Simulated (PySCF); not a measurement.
Estimate the missing entries of this data sheet.

Compound: Ag(CNMe)Cl, C₂H₃AgClN (singlet state).
SMILES: `C[N+]#[C-]->[Ag][Cl]`

```json
{"property": "point group", "level": "PBE0-D3(BJ)/def2-SVP", "value": "?"}
{"property": "rotational constants A, B, C", "level": "PBE0-D3(BJ)/def2-SVP", "value": "?"}
{"property": "dipole moment", "level": "CAM-B3LYP/def2-SVPD", "value": "11.81 D"}
{"property": "HOMO energy", "level": "CAM-B3LYP/def2-SVPD", "value": "-8.25 eV"}
{"property": "LUMO energy", "level": "CAM-B3LYP/def2-SVPD", "value": "-0.32 eV"}
{"property": "lowest singlet excitation", "level": "TDDFT CAM-B3LYP/def2-SVPD", "value": "5.31 eV (234 nm, f = 0.000)"}
{"property": "strongest line among the 10 lowest singlet transitions", "level": "TDDFT CAM-B3LYP/def2-SVPD", "value": "?"}
{"property": "lowest triplet excitation (Tamm–Dancoff)", "level": "TDA CAM-B3LYP/def2-SVPD", "value": "5.10 eV"}
{"property": "static isotropic polarisability", "level": "CAM-B3LYP/def2-SVPD", "value": "75.6 au"}
{"property": "13C chemical shifts (computed TMS as zero) by class", "level": "GIAO B3LYP/pcSseg-1 (def2-TZVP on Ag)", "value": "143.9 (1 C), 26.1 (1 C) ppm"}
{"property": "1H chemical shifts (computed TMS as zero) by class", "level": "GIAO B3LYP/pcSseg-1 (def2-TZVP on Ag)", "value": "3.32 (3 H) ppm"}
```

The electronic properties come from PySCF, for the isolated species, density fitting. Atoms past krypton carry effective core potentials; spin–orbit coupling is left out. Atoms bound to Ag lack the heavy atom's spin–orbit term in their shielding, so their NMR values are less reliable.

What is the point group?

C3v.

What is the strongest line among the 10 lowest singlet transitions?

S6 at 5.75 eV (216 nm, f = 0.214).

The rotational constants A, B, C?

156.120, 0.740, 0.740 GHz.

In wavenumbers S1 is 42800 cm⁻¹ (1 eV = 8065.54 cm⁻¹). A dipole of 11.81 D is allowed in C3v, and pure rotational transitions are dipole-allowed. The dipole equals about 39.4 × 10⁻³⁰ C·m (1 D = 3.33564 × 10⁻³⁰ C·m).

For the geometry optimisation (PBE0-D3(BJ)/def2-SVP), time: 19 s of wall time. Hardware: one thread, Arm Neoverse V1, shared host.
